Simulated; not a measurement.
Reactions of BFH2Se (`FB[SeH]`).

Program: an electronic-structure code. Geometries: PBE0-D4/def2-TZVP. ΔE: electronic, gas phase. CCSD(T)/CBS is the MP2 limit (def2-TZVPP, def2-QZVPP) plus CCSD(T) − MP2 in def2-TZVPP, frozen cores. This one scheme is used for every species, atoms too. Open shells (•) are unrestricted, without spin–orbit coupling. Spin–orbit coupling would lower the free atoms: a little for B, F; clearly for Se. def2 core potentials past Kr. For Ge, Se, Sn outer-core shells are correlated without core-valence functions, so the limit isn't a true one: a few kJ/mol of doubt a bond, and 10 to 20 or more in all where bonds break to atoms. Scalar relativity is left out up to krypton. Each species was taken in one conformer, which may not be the lowest.

**Question.** Order these by ΔE at CCSD(T)/CBS, lowest first. (Estimate.)
A. `FB[SeH]` + NH₃ → `NB[SeH]` + H–F
B. `FB[SeH]` + `C[O][SnH]([Cl])[Cl]` → `C[O][Sn]([Cl])([Cl])[SeH]` + `BF`
C. `FB[SeH]` + H₂ → `B[SeH]` + H–F
D. `FB[SeH]` → B• + F• + 2 H• + Se•
E. `FB[SeH]` + HCl → `ClB[SeH]` + H–F
F. `FB[SeH]` + GeH₄ → `[GeH3][SeH]` + `BF`
G. `FB[SeH]` + `OC(F)(F)F` → `FBOC(F)(F)F` + H₂Se
H. `FB[SeH]` + `C=O` → `O=C[SeH]` + `BF`

**Answer.** G (-56.2 kJ/mol), B (-8.2 kJ/mol), A (+9.0 kJ/mol), F (+19.4 kJ/mol), E (+39.2 kJ/mol), H (+76.2 kJ/mol), C (+100.3 kJ/mol), D (+1727.3 kJ/mol).

Largest T1 diagnostic: 0.015, for `C=O`.

Wall-clock times of runs on species here (2 to 10 atoms): PBE0-D4/def2-TZVPP single point (18 runs), 0.05 to 4.2 s each on 2 to 4 threads, plus one NVIDIA H100 GPU for one of the runs; PBE0-D4/def2-TZVP vibrational analysis (17 runs), 0.15 s to 3.1 min each on 2 to 4 threads. They ran on various AMD EPYC, Arm Neoverse and Intel Xeon processors (where recorded). Some hosts and some GPUs were shared with other jobs. The program was a development build.
